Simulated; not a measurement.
Po XL, 45 electrons, occupied as [Kr] 4d9.

All-electron calculation, scalar-relativistic Kohn-Sham, r2SCAN, spin-polarised, spherical densities, finite nucleus; open shells are filled with parallel spins first (spin-orbit coupling, left out, can overturn this in heavy ions); meta-GGA in the generalised Kohn-Sham scheme; Fermi nuclear charge, rms radius 5.5628 fm. Program: a radial shooting solver on a logarithmic mesh with Libxc functionals.

Energy parts (hartree):
| part | energy |
|---|---|
| total | -21286.9820 |
| kinetic | 24338.6269 |
| electron-nucleus | -50396.7803 |
| Hartree | 5106.5856 |
| exchange-correlation | -335.4142 |

Orbitals (lengths in bohr, moments of r in powers of bohr):
orbital,occ.,eigenvalue (hartree),<r>
1s up,1,-3490.488,0.01554
1s down,1,-3490.488,0.01554
2s up,1,-681.3517,0.06539
2s down,1,-681.2852,0.06539
2p up,3,-590.2087,0.05969
2p down,3,-590.1546,0.05969
3s up,1,-211.4933,0.1676
3s down,1,-211.4799,0.1676
3p up,3,-185.3652,0.1696
3p down,3,-185.3460,0.1696
3d up,5,-159.7949,0.1537
3d down,5,-159.7492,0.1537
4s up,1,-89.89758,0.3467
4s down,1,-89.76785,0.3468
4p up,3,-80.53343,0.3618
4p down,3,-80.40663,0.3620
4d up,5,-70.43891,0.3634
4d down,4,-70.30979,0.3635

The highest occupied level is 4d down at -1913.2 eV. The density falls to 0.001 e/bohr^3 at r = 1.01 bohr. The electron density at the nucleus is 3.486e+06 e/bohr^3 (large components only). Summed over all electrons, <r^2> = 3.094 bohr^2, which gives a Langevin (diamagnetic) susceptibility term of -2.45 x 10^-6 cm^3/mol. For comparison, the ionisation energy in NIST's Atomic Spectra Database is 1923 eV (theoretical). In exact Kohn-Sham theory the highest level is minus the ionisation energy; the functional's error, spin-orbit coupling or QED terms that a run lacks, the filling of open shells and the uncertainty of a tabulated value can all part the two.

Time and hardware: the run behind this needed 0.16 s on one thread (processor not recorded).
